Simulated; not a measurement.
The numbers below are computed, except where a source is named.
Lr3+, configuration [Rn] 5f14 (the NIST ground configuration).

Level of theory: non-relativistic Kohn-Sham, exchange-only B88, spin-polarised, spherical densities, point nucleus; relativity is left out, which matters for an element this heavy (a radial shooting solver on a logarithmic mesh with Libxc functionals).

Energy parts (hartree):
total: -33557.0066
kinetic: 33557.0066
electron-nucleus: -79567.6796
Hartree: 12973.3640
exchange: -519.6977

Orbitals (lengths in bohr, moments of r in powers of bohr):
orbital,occ.,eigenvalue (hartree),<r^2>
1s,2,-4668.646,0.0002874
2s,2,-828.9291,0.004375
2p,6,-805.1258,0.003202
3s,2,-217.0951,0.02591
3p,6,-205.1436,0.02350
3d,10,-182.7956,0.01759
4s,2,-58.40687,0.1119
4p,6,-52.66320,0.1110
4d,10,-41.88934,0.1071
4f,14,-26.77908,0.09435
5s,2,-13.45648,0.4469
5p,6,-11.07130,0.4784
5d,10,-6.80833,0.5669
5f,14,-1.67803,1.011
6s,2,-2.48301,2.292
6p,6,-1.81966,2.873

The highest occupied level is 5f at -45.662 eV. Summed over all electrons, <r^2> = 49.08 bohr^2, which gives a Langevin (diamagnetic) susceptibility term of -38.9 x 10^-6 cm^3/mol.

The calculation behind this took 0.43 s of wall time on one thread (processor not recorded).
